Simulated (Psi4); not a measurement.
Input for Psi4:
```
memory 2 GB

molecule {
0 1
  C    -1.85607800   -0.39138969   -0.27625508
  C    -0.41921247    0.05404070   -0.38150832
  Cl    0.39562003   -0.74321827   -1.74853558
  Cl   -0.31425785    1.81670224   -0.60588797
  Br    0.53977736   -0.42066208    1.27776708
  H    -1.89892238   -1.46941576   -0.13102681
  H    -2.33409706    0.09988599    0.56944763
  H    -2.39060243   -0.13243111   -1.18848772
}

set basis def2-svpd

energy('pbe')
print_variables()
```

### Question
What is the computed nuclear repulsion energy (PBE/def2-SVPD run with Psi4)?

### Answer
516.3593 Eh

### Question
Give the total energy at the level PBE/def2-SVPD.

### Answer
-3571.0653 Eh

### Question
Estimate the number of basis functions that PBE/def2-SVPD returns for this input.

### Answer
159

### Question
Estimate the dipole moment that PBE/def2-SVPD returns for this input.

### Answer
1.79 D
